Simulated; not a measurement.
Reactions of CH₇BFNOSi, SMILES `NC(F)([SiH3])BO`.

Computed with an electronic-structure code on PBE0-D4/def2-TZVP structures; ΔE is electronic, products minus reactants. CBS: MP2 limit from def2 TZ/QZ plus the TZ coupled-cluster correction, frozen cores. This one scheme is used for every species. Elements past krypton have def2 core potentials. For Sn outer-core shells are correlated without core-valence functions, which leaves a few kJ/mol of doubt a bond. One conformer a species, not always the lowest.

Q: Order these by ΔE at CCSD(T)/CBS, lowest first. (Estimate.)
A. `NC(F)([SiH3])BO` + `[OH][SnH3]` → `OB[O][SnH3]` + `NC(F)[SiH3]`
B. `NC(F)([SiH3])BO` + `CCO` → `CCOBO` + `NC(F)[SiH3]`
C. `NC(F)([SiH3])BO` + `OBF` → `OBOBF` + `NC(F)[SiH3]`
D. `NC(F)([SiH3])BO` + `OCF` → `OBOCF` + `NC(F)[SiH3]`
E. `NC(F)([SiH3])BO` + CH₃SH → `CSBO` + `NC(F)[SiH3]`

A: A (-1.66 eV), B (-1.53 eV), D (-1.41 eV), C (-1.20 eV), E (-0.82 eV).

Largest T1 diagnostic: 0.014, for `OB[O][SnH3]`.

Wall-clock times of runs on species here: PBE0-D4/def2-TZVP vibrational analysis (9 runs), 7.5 s to 2.5 min each. They ran on 2 to 4 threads of various Arm Neoverse and Intel Xeon processors (where recorded). Some shared hosts; development build.
